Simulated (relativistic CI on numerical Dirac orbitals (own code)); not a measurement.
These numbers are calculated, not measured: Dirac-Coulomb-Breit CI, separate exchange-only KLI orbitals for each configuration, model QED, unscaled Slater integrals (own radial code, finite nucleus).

CI space (outside the closed core [Ne]): 3s²3p⁶3d, 3s²3p⁵3d², 3s3p⁶3d², 3s²3p⁶4s, 3s²3p⁶4p, 3s²3p⁶4d, 3s²3p⁵3d4s, 3s²3p⁶4f, 3s²3p⁵3d4p, 3s²3p⁵3d4d, 3s²3p⁵3d4f, 3s3p⁶3d4s, 3s²3p⁶5s, 3s²3p⁶5p, 3s3p⁶3d4p, 3p⁶3d²4p, 3s²3p⁶5d, 3s²3p⁶5f, 3s²3p⁶5g, 3s3p⁶3d4d, 3p⁶3d³, 3p⁵3d⁴, 3p⁵3d³4s, 3p⁶3d²4s, 3p⁵3d²4s², 3p⁶3d²4d, 3p⁵3d³4d, 3p⁵3d²4s4d. Double excitations out of closed p, d and f shells are left out; levels of such configurations are missing from the list, as are those of other unlisted configurations, and high levels can miss mixing partners. These lack a partner that the ground configuration has and come out too high: 3s²3p⁵3d4p, 3s²3p⁵3d4f.

At this charge energies of transitions that change n are usually good to better than 1 %, and those within a shell (Δn = 0) to a few per cent.

Outline of the computed level scheme of Fm LXXXII. Lowest level of each configuration: 3s²3p⁶3d ²D3/2 at 0.00 eV; 3s²3p⁵3d² ⁴D°3/2 at 379.46 eV; 3s3p⁶3d² ⁴F3/2 at 2298.83 eV.

Some strong electric-dipole decays among the lowest 45 levels: 3s²3p⁵3d² ²D°3/2 → 3s²3p⁶3d ²D3/2 (7.5e+13 s⁻¹); 3s3p⁶3d² ⁴P1/2 → 3s²3p⁵3d² ²P°3/2 (7.3e+13 s⁻¹); 3s3p⁶3d² ⁴F5/2 → 3s²3p⁵3d² ²G°7/2 (5.3e+13 s⁻¹); 3s²3p⁵3d² ²P°3/2 → 3s²3p⁶3d ²D5/2 (4.9e+13 s⁻¹); 3s²3p⁵3d² ²D°5/2 → 3s²3p⁶3d ²D5/2 (4.8e+13 s⁻¹); 3s²3p⁵3d² ²F°7/2 → 3s²3p⁶3d ²D5/2 (4.5e+13 s⁻¹); 3s²3p⁵3d² ²P°1/2 → 3s²3p⁶3d ²D3/2 (3.7e+13 s⁻¹); 3s3p⁶3d² ⁴F3/2 → 3s²3p⁵3d² ⁴D°3/2 (2.9e+13 s⁻¹).

LS names give the leading component of a level, which can be under half, so a name can repeat, a term be missing and a line seem to break the LS rules.

Run time: the run behind this took 2.3 s of wall time on one thread of Intel Xeon 6975P-C (Granite Rapids). The host was shared, so the time is rough.
